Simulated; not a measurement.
Calculated with an electronic-structure code (gas phase, PBE0-D4/def2-TZVP geometries, no zero-point term in ΔE). CCSD(T)/CBS is the MP2 limit (def2-TZVPP, def2-QZVPP) plus CCSD(T) − MP2 in def2-TZVPP, frozen cores. This one scheme is used for every species. Functionals use def2-TZVPP. One conformer a species, not always the lowest. Close contacts that the SMILES don't draw, and that count in the energies: O···B 1.75 Å in `BC(C)=O`.

Reaction (formal hydrolysis of a C–B bond): `BC(C)=O` + H₂O → acetic acid + BH₃

CCSD(T)/CBS gives -0.20 eV.

Q: Another level gave -0.16 eV. Which?
A. revPBE/def2-TZVPP
B. r2SCAN-D4/def2-TZVPP
C. SCS-MP2/def2-TZVPP
D. LDA (SPW92)/def2-TZVPP

A: A. revPBE -0.16, SCS-MP2/def2-TZVPP -0.31, r2SCAN-D4 -0.24, LDA (SPW92) -0.04 eV.

Largest T1 diagnostic among the species: 0.017.

From PBE to PBE0 (25 % exact exchange), in def2-TZVPP and without D4, ΔE moves by −0.11 eV. At CCSD(T), def2-SVP lies −0.28 eV from the extrapolated value and def2-TZVPP −0.06 eV.

CCSD(T)/CBS has its own doubt, a few kJ/mol and more with outer-core shells, so smaller differences from it don't rank the levels.

Wall-clock times of runs on species here (3 to 9 atoms): PBE0-D4/def2-TZVPP single point (4 runs), 0.2 to 2 s each; PBE0-D4/def2-TZVP vibrational analysis (4 runs), 0.8 to 78 s each. They ran on 2 threads of Arm Neoverse V2 (where recorded). Some hosts were shared, and the program was a development build.
